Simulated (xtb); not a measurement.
xtb input (GFN2-xTB):

```bash
xtb mol.xyz --gfn 2 --ohess tight --chrg 0 --uhf 1
```
mol.xyz:
```
17

C     -2.57692029    -0.64050405    -0.34744660
C     -1.37757466     0.03121028     0.35930619
C     -0.14943428    -0.16648980    -0.47074674
C      1.06569118     0.51675087     0.19471489
C      2.30547402     0.37565079    -0.68621720
O      1.33407490    -0.11891622     1.45436949
H     -2.41132089    -1.66619602    -0.49397533
H     -3.50789258    -0.51387619     0.26608070
H     -2.78497491    -0.21554600    -1.30960047
H     -1.26288682    -0.43907071     1.32384408
H     -1.61681706     1.08766187     0.49214259
H      0.08174972    -1.25400638    -0.58655106
H      0.86707429     1.52970715     0.37154835
H      3.21294109     0.86645895    -0.15127706
H      2.15892889     0.83597141    -1.65638675
H      2.63829323    -0.68425355    -0.78473068
H      2.06901348     0.36809267     1.87766344
```

End of the output:

```
optimized geometry written to: xtbopt.xyz

           -------------------------------------------------
          | TOTAL ENERGY              -20.297088080950 Eh   |
          | TOTAL ENTHALPY            -20.140416616907 Eh   |
          | TOTAL FREE ENERGY         -20.182422735026 Eh   |
          | GRADIENT NORM               0.000302114768 Eh/α |
          | HOMO-LUMO GAP               9.318746150289 eV   |
           -------------------------------------------------

------------------------------------------------------------------------
------------------------------------------------------------------------
 total:
 SCF:
 ANC optimizer:
 analytical hessian:
```
